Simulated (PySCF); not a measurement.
Cl$_{4}$Se (SMILES Cl[Se](Cl)(Cl)Cl), singlet, at a GFN2-xTB geometry.

The PySCF input:
```python
from pyscf import gto, scf, dft

mol = gto.Mole()
mol.atom = '''
    Se   -0.003007    0.004701    0.442483
    Cl    1.061722   -1.326566   -0.820968
    Cl    1.812304    1.458836    0.396540
    Cl   -1.050276    1.308670   -0.863321
    Cl   -1.817736   -1.450343    0.402783
'''
mol.basis = 'aug-cc-pvdz'
mol.charge = 0
mol.spin = 0
mol.verbose = 3
mol.build()

mf = dft.RKS(mol)
mf.xc = 'pbe'
mf.grids.atom_grid = (99, 590)
mf.grids.prune = None
mf.kernel()
```

Problem. What does this run give for the HOMO energy, dipole moment, total energy, number of basis functions, nuclear repulsion energy, HOMO-LUMO gap?

Solution. 
The HOMO energy is -7.38 eV and the dipole moment is 0.20 D. The total energy is -4241.2482 Eh. The number of basis functions comes out as 144 and the nuclear repulsion energy is 824.7793 Eh. The HOMO-LUMO gap comes out as 2.68 eV.

Problem. Roughly what does it cost on one core?

Solution. roughly 24 core-seconds.
